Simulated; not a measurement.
Species: Ba4+. Configuration: [Kr] 4d10 5s2 5p4. All-electron calculation, Dirac Kohn-Sham, LDA (Slater exchange, Perdew-Wang correlation), spin-unpolarised, spherical densities, point nucleus; open shells are shared between the two j in proportion to 2j + 1. Program: a radial shooting solver on a logarithmic mesh with Libxc functionals.

X-ray form factor f0, the Fourier transform of the density (f0(0) = 52):

| sin(theta)/lambda (1/angstrom) | f0 (electrons) |
|---|---|
| 0.05 | 51.398 |
| 0.1 | 49.713 |
| 0.15 | 47.257 |
| 0.2 | 44.410 |
| 0.25 | 41.498 |
| 0.3 | 38.731 |
| 0.4 | 33.915 |
| 0.5 | 29.956 |
| 0.6 | 26.626 |
| 0.8 | 21.541 |
| 1 | 18.229 |
| 1.25 | 15.452 |
| 1.5 | 13.155 |
| 2 | 9.212 |

Run time: the calculation behind this took 0.22 s of wall time on one thread (processor not recorded).
